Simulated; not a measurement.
System: BNH$_{3}$, net charge -1, singlet state. 
Coordinates optimised at B3LYP-D3(BJ)/def2-TZVP:
```xyz
5

B     -0.9147    -0.1015    -0.0247
N      0.5224    -0.0641     0.0104
H     -1.2697     1.0982     0.0032
H      1.1200     0.7668     0.0496
H      1.0669    -0.9088    -0.0023
```
Charge -1, spin multiplicity 1.

Parts of the frozen-core correlation energy in cc-pVDZ (hartree). Frozen orbitals: 2; correlated occupied orbitals by spin: 6 and 6; virtual: 35 and 35.

```tsv
term	value
reference (HF)	-80.77817
MP2 opposite-spin	(withheld)
MP2 same-spin	-0.06082
CCSD correlation	-0.29645
(T)	-0.00830
CCSDT minus CCSD(T)	-0.00075
T1 diagnostic	(withheld)
largest doubles amplitude	(withheld)
```

Problem. Fill in the missing entries.

Solution. 
- MP2 opposite-spin, value: -0.20717
- T1 diagnostic, value: 0.016
- largest doubles amplitude, value: 0.082
